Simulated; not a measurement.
Total energies of fac-[Mn(NCS)3(NH3)3]- (C₃H₉MnN₆S₃⁻) from the program at r2SCAN-D4/def2-TZVP, gas phase (1 Eh = 27.2114 eV = 2625.5 kJ/mol). The reference geometry is relaxed at PBE-D4/def2-SVP.

```
            state                    geometry  energy (Eh)
charge -1 doublet                   reference  -2793.94894
 charge 0 triplet                   reference  -2793.86829
charge -1 quartet  relaxed at PBE-D4/def2-SVP  -2793.96221
```

Single mean-field runs in def2-TZVP are fitted with def2-universal-jkfit.

Question: Work out the vertical ionisation energy to the triplet.

Answer: E(charge 0 triplet) − E(charge -1 doublet) = -2793.86829 − (-2793.94894) = 0.08065 Eh = 2.19 eV. For comparison, −ε of the highest occupied level of the spin that leaves is 0.21 eV at this level, 1.98 eV less.

Question: Which of the charge -1 states is lowest, and how far above it are the others?

Answer: The quartet. doublet: -2793.94894 − (-2793.96221) = 0.01327 Eh = 34.8 kJ/mol. A sextet, which d5 allows, wasn't run and may lie lower. The quartet differs in its bonds from the reference.

At r2SCAN-D4/def2-TZVP the highest occupied level of the charge -1 quartet lies above zero (up to 0.12 eV). The electron is either unbound and held by the finite basis, or the level is raised by self-interaction error.

Timing: 3 timed runs behind this (r2SCAN-D4/def2-TZVP single point; inputs of 22 atoms) took 6.5 to 11 s of wall time each, on one NVIDIA H100 GPU, with 2 threads of AMD EPYC 7R13. Launch command: `dft run in.yaml --threads 2 --pin off --events-out ev --progress --plain --max-ram 22528MiB --backend cuda --devices 0, --max-vram 18GiB`. The hosts and some GPUs were shared, so the times are rough. The program was a development build.
